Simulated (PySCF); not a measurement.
Bonds: In1-Si4 2.589 Å. In1 carries H2, H3; Si4 carries H5, H6, H7.

Geometry: PBE0-D3(BJ)/def2-SVP; GIAO shifts from PySCF 2.14.0 with density-fitted response routines, gas phase, scalar relativity only through the core potential, averaged over equivalent atoms.

At PBE0/pcSseg-1 (def2-TZVP on In) (99 basis functions, 3.9 s wall time on 1 thread of an Arm Neoverse V1, shared host):
```tsv
atoms	δ (ppm)
H2/H3	7.10
H5/H6/H7	3.51
Si4	-117.7
```

Chemical shifts δ = σref − σ; TMS for 1H (σref 31.27) and 29Si (σref 351.99), all at this level.

Task: What do these become at KT2/pcSseg-1 (def2-TZVP on In)?

Result: 
```tsv
atoms	δ at KT2/pcSseg-1 (def2-TZVP on In)	change
H2/H3	7.50	+0.40
H5/H6/H7	3.54	+0.03
Si4	-116.9	+0.8
```

References, each an isolated molecule treated in the same way: 1H (σ = 31.18 ppm) and 29Si (σ = 361.05 ppm) against TMS.

The largest change is at Si4 (silicon bonded to In, 3 H). Cost: 99 basis functions, 6.3 s wall time on 1 thread of an Arm Neoverse V1, shared host.

In is described by an effective core potential, so it has no shielding of its own here; spin–orbit effects on the atoms bonded to it, which can be large, are absent, and the values of these neighbours are rough.
